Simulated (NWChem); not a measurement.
```json
[
 {"": "A", "SMILES": "N([SiH3])[SiH3]", "formula": "Si2NH7", "geometry optimised at": "PBE0/def2-SVP"},
 {"": "B", "SMILES": "c1cc[se]c1", "formula": "C4H4Se", "geometry optimised at": "PBE0/def2-SVP"},
 {"": "C", "SMILES": "C[C@@H](N)[SiH3]", "formula": "C2H9NSi", "geometry optimised at": "PBE0/def2-SVP"},
 {"": "D", "SMILES": "B=N", "formula": "BNH2", "geometry optimised at": "PBE0-D3(BJ)/def2-TZVP"}
]
```

Q: Rank by vertical ionisation energy (ΔSCF), lowest first, as NWChem gives it at PBE/6-31G*. Flexible species stand in one conformer each, which need not be the lowest.

A: C (8.34 eV), B (8.60 eV), A (9.06 eV), D (11.30 eV)
